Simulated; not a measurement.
Start from `FB(Cl)C[SiH3]` and change one atom or group to get `FB(Cl)CCl`.

PBE0-D4/def2-TZVP geometries, multiplicity 1. Each molecule was computed in one conformer, which needn't be the lowest.

| property | `FB(Cl)C[SiH3]` |
| --- | --- |
| HOMO energy (ωB97M-V/def2-TZVPP) / eV | -11.35 |
| LUMO energy (B3LYP/def2-TZVPP) / eV | -0.88 |
| HOMO energy (PBE/def2-TZVPP) / eV | -7.71 |
| size of the dipole moment (PBE/def2-TZVPP) / D | 1.62 |
| HOMO energy (B3LYP/def2-TZVPP) / eV | -8.85 |
| HOMO–LUMO gap (B3LYP/def2-TZVPP) / eV | 7.97 |

Question: Give the same properties after the change, and the shifts. (An estimate is asked.)

Answer: The calculation gave: 
```tsv
property	`FB(Cl)CCl`	shift
HOMO energy (ωB97M-V/def2-TZVPP) / eV	-10.90	0.45
LUMO energy (B3LYP/def2-TZVPP) / eV	-1.57	-0.69
HOMO energy (PBE/def2-TZVPP) / eV	-7.22	0.49
size of the dipole moment (PBE/def2-TZVPP) / D	1.68	0.06
HOMO energy (B3LYP/def2-TZVPP) / eV	-8.39	0.46
HOMO–LUMO gap (B3LYP/def2-TZVPP) / eV	6.82	-1.15
```

With PBE0 the HOMO rises by 0.47 eV and the LUMO falls by 0.68 eV, so the gap narrows by about 1.15 eV. PBE moves the HOMO by 0.49 eV and ωB97M-V by 0.45 eV. Dipoles are sizes alone; their direction can turn.

B3LYP here is the variant with VWN-RPA as its local correlation; programs differ in this.

Positive LUMOs are unbound, so they and the gaps depend on the basis.

Wall-clock times of runs on species here (7 to 10 atoms): PBE0-D4/def2-TZVPP single point (2 runs), 3.3 to 8.1 s each on 2 to 4 threads; B97M-V/def2-TZVPP single point, 13 s on 2 threads; PBE0-D4/def2-TZVP relaxation (2 runs), 39 to 40 s each on 2 to 4 threads; PBE0-D4/def2-TZVP vibrational analysis, 2.5 min on 2 threads. The processor was Arm Neoverse V1. The hosts were shared with other jobs. The program was a development build.
